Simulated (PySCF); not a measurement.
Compound: C5H6F4OS.
Atom-mapped SMILES: `[CH3:1][C@@H:2]([F:3])[O:4][C:5](=[S:6])[CH2:7][C:8]([F:9])([F:10])[F:11]` (hydrogens: H12, H13, H14 on C1; H15 on C2; H16, H17 on C7)

Method: PySCF 2.14.0, PBE0-D3(BJ)/def2-SVP geometry optimisation, gas phase.

(1) List the bond lengths, angles and torsions at this level.

Results:

(1) 
| bond | length (Å) |
| --- | --- |
| C1–C2 | 1.499 |
| C2–F3 | 1.356 |
| C2–O4 | 1.412 |
| O4–C5 | 1.334 |
| C5=S6 | 1.626 |
| C5–C7 | 1.504 |
| C7–C8 | 1.517 |
| C8–F9, C8–F10, C8–F11 | 1.334 |
| C1–H12, C1–H13, C1–H14 | 1.098 |
| C2–H15 | 1.103 |
| C7–H16 | 1.095 |
| C7–H17 | 1.102 |

Bonds in one row agree within 0.01 Å and their mean is given. A selection of angles:
| angle | degrees |
| --- | --- |
| C1–C2–F3 | 110.5 |
| C1–C2–O4 | 107.7 |
| F3–C2–O4 | 107.9 |
| C2–O4–C5 | 120.4 |
| O4–C5–S6 | 126.6 |
| O4–C5–C7 | 109.7 |
| S6–C5–C7 | 123.7 |
| C5–C7–C8 | 114.0 |
| C7–C8–F9 | 111.5 |
| C7–C8–F10 | 109.6 |
| C7–C8–F11 | 112.6 |
| F9–C8–F10 | 107.8 |

Torsions: C1–C2–O4–C5 164° (antiperiplanar); C2–O4–C5–S6 -5° (synperiplanar); O4–C5–C7–C8 -59° (synclinal); C5–C7–C8–F9 -50° (synclinal).

The 2 C–O bonds span 1.334 Å (O4–C5, drawn single) to 1.412 Å (C2–O4, drawn single), a spread of 0.078 Å. The C–F distances run from 1.332 Å (C8–F11, drawn single) to 1.356 Å (C2–F3, drawn single), a spread of 0.024 Å. Of the pairs four or more bonds apart, S6···H15 is among the closest relative to their van der Waals radii: 2.64 Å, 88 % of the sum of Bondi's values.

Point group: C1 (no symmetry element, even within 0.4 Å). Whether it is a minimum is left open (no frequencies). The numbers are those of one conformer.

The run took 3.0 min wall on one thread of an Arm Neoverse V2, shared host. This is the geometry optimisation.
